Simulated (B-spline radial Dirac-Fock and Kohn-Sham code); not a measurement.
**Run log: Bk**

ΔSCF core binding energies without Breit or QED terms, calculated with an atomic code on a B-spline grid. Keys: rel is the Hamiltonian (dirac, or spin-free x2c and nr, where L3 and M5 stand for the whole 2p and 3d shells), method is hf or an exchange,correlation pair (spin-unpolarised, also for the hole states), nuc the nuclear model, radius_factor scales its radius, rmax is the box in bohr, h the logarithmic mesh step, order the B-spline order, points the quadrature points per cell, c_factor scales the speed of light, and damp, ndamp, maxit and tol steer the iteration. The run stops when the commutator error falls below 10·tol·max(1, Z/10), or the numerical noise floor, and the energy has settled to about 1e-8 Ha; the virial ratio is −V/T.

Input (task.json):

```json
{"items": [{"Z": 97, "q": 0, "cfg": [[1, 0, 2], [2, 0, 2], [2, 1, 6], [3, 0, 2], [3, 1, 6], [3, 2, 10], [4, 0, 2], [4, 1, 6], [4, 2, 10], [4, 3, 14], [5, 0, 2], [5, 1, 6], [5, 2, 10], [5, 3, 9], [6, 0, 2], [6, 1, 6], [7, 0, 2]], "A": 247, "rrms": 5.8153, "do": "settings", "holes": ["K", "L3", "M5"],
  "settings": [{"rel": "dirac", "method": "hf", "nuc": "fermi", "radius_factor": 1.0, "rmax": 45.0, "h": 0.3, "order": 8, "points": 10, "c_factor": 1.0, "maxit": 60, "damp": 0.8, "ndamp": 3, "tol": 1e-08}]}]}
```

Command: `python xray2_run.py task.json out`

Ground-state iterations:

```
iter   energy (Ha)        error
   1   -32154.93297663  4.54e+00
   2   -32170.82523775  8.61e-01
   3   -32176.49306224  5.85e-01
   4   -32179.68670305  4.33e-01
   5   -32146.91764627  7.68e-01
   6   -32182.96230454  1.40e-01
   7   -32183.43095397  5.50e-02
   8   -32183.52911293  1.30e-02
   9   -32183.53385754  3.41e-03
  10   -32183.53453659  6.82e-04
  11   -32183.53457397  1.60e-04
  12   -32183.53457543  2.01e-05
  13   -32183.53457547  7.36e-06
  14   -32183.53457547  1.63e-06
  15   -32183.53457547  1.92e-07
```

The ground state converged in 15 iterations, with total energy -32183.53458 Ha, virial ratio 1.79364 and highest orbital energy -5.34 eV. ΔSCF binding energies: K (1s) 132441.7 eV, L3 (2p3/2) 19508.1 eV, M5 (3d5/2) 4140.3 eV.
